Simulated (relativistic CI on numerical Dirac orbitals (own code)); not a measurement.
## One change at a time: Mt86+

Base calculation: Dirac-Coulomb-Breit CI, KLI orbitals optimised for each configuration, model QED, unscaled Slater integrals.

CI space (outside the closed core [Ne]): 3s²3p⁶3d⁵, 3s²3p⁵3d⁶, 3s²3p⁴3d⁷, 3s3p⁶3d⁶, 3p⁶3d⁷, 3s3p⁵3d⁷, 3s²3p⁶3d⁴4s, 3s²3p⁶3d⁴4p, 3s²3p⁴3d⁶4s, 3s²3p⁵3d⁵4s, 3s²3p⁶3d⁴4f, 3s²3p⁶3d³4s², 3s²3p⁶3d⁴5s, 3p⁶3d⁶4s, 3p⁶3d⁵4s². Levels of other configurations are missing.

Variants: (1) P86 correlation estimate; (2) QED terms removed; (3) one mean potential for all configurations. Shifts of the energy above 3s²3p⁶3d⁵ ²D5/2, in eV, for the lowest level and the first level of each name with at least 55 % of one term (blank where a level changes its place among those of its configuration and J or its character, or is not in the variant):

```
            Level     Base   Δ(1)   Δ(2)   Δ(3)
  3s²3p⁶3d⁵ ²D5/2     0.00   0.00   0.00   0.00
  3s²3p⁶3d⁵ ²D3/2   495.63   0.00  -0.84   0.00
  3s²3p⁶3d⁵ ⁴G9/2   865.99   0.00  -1.68  +0.09
 3s²3p⁶3d⁵ ²I13/2   866.57   0.00  -1.69  +0.10
  3s²3p⁶3d⁵ ⁴D1/2   879.61   0.00  -1.68  +0.08
  3s²3p⁶3d⁵ ⁴F5/2   898.21   0.00  -1.68  +0.06
  3s²3p⁶3d⁵ ²P3/2   950.02   0.00  -1.67  +0.03
3s²3p⁵3d⁶ ⁴H°13/2  1384.30  +0.43  +3.58  -0.71
3s²3p⁵3d⁶ ⁴I°15/2  1394.83  +0.43  +3.58  -0.71
```

At this charge energies of transitions that change n are usually good to better than 1 %, and those within a shell (Δn = 0) to a few per cent.

Ionisation energy from the two ground configurations alone: base 12527.2 eV. The NIST ASD value (theoretical) is 12530 eV.

LS names give the leading component of a level, which can be under half, so a name can repeat, a term be missing and a line seem to break the LS rules.

Run times: 4 timed runs behind this took 1.8 to 2.1 s of wall time each, on one thread (processor not recorded).
